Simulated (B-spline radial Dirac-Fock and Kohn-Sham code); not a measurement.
Ionisation of each subshell: Ru⁷⁺

System: ruthenium as Ru⁷⁺, [Kr] 4d1, inside a Watson sphere of charge -7 and radius 2.7 Å (a model of the Madelung potential; inside it an electron's potential energy is raised by 37.3 eV); nuclear rms radius 4.4809 fm (A = 102).

Input of the calculation (task.json; shells as n, l, electrons):

```json
{"items": [{
  "Z": 44,
  "q": 7,
  "cfg": [[1, 0, 2], [2, 0, 2], [2, 1, 6], [3, 0, 2], [3, 1, 6], [3, 2, 10], [4, 0, 2], [4, 1, 6], [4, 2, 1]],
  "A": 102,
  "rrms": 4.4809,
  "watson": [-7, 2.7],
  "do": ["binding"]
}]}
```

Launch: `python xray_run.py task.json out`

Calculated with a radial B-spline solver, using Dirac-Fock (average of configuration) total-energy differences with a finite nucleus, the Breit interaction including its frequency dependence, and self-energy and vacuum-polarisation corrections. Correlation and solid-state effects are left out. Energies are counted from the vacuum level.

All terms are in eV, carry their sign (relaxation lowers the binding energy) and add up to the binding energy; ⟨r⟩ is the mean radius of the orbital in the initial state.

```
subshell  −ε (Koopmans)  relaxation   Gaunt  retardation  self-energy  vacuum polarisation  binding energy  ⟨r⟩ (bohr)
      1s        22327.7      -54.33  -45.68         3.47       -23.98                 2.87         22210.1       0.033
      2s         3356.5      -25.58   -3.85         0.19        -2.80                 0.31          3324.8       0.145
   2p1/2         3097.1      -28.60   -6.99         0.77         0.25                -0.01          3062.5       0.124
   2p3/2         2965.4      -27.76   -5.00         0.88        -0.01                -0.02          2933.5       0.128
      3s          687.9       -7.24   -0.49         0.01        -0.53                 0.06           679.7       0.399
   3p1/2          585.9       -7.53   -0.97         0.10         0.05                 0.00           577.6       0.393
   3p3/2          562.7       -7.23   -0.62         0.13         0.01                 0.00           555.0       0.403
   3d3/2          383.2       -8.31   -0.21         0.01         0.05                 0.00           374.8       0.380
   3d5/2          378.8       -8.18   -0.06         0.01         0.04                 0.00           370.6       0.383
      4s          161.6       -0.95   -0.08         0.00        -0.10                 0.01           160.5       0.980
   4p1/2          125.8       -0.90   -0.15         0.02         0.01                 0.00           124.7       1.038
   4p3/2          121.7       -0.85   -0.09         0.02         0.00                 0.00           120.8       1.059
      4d          72.95       -0.52    0.00         0.00         0.01                 0.00           72.44       1.229
```

For the deepest level, K (1s), the Breit terms make up -0.190 % of the binding energy, QED -0.095 % and orbital relaxation -0.245 %.
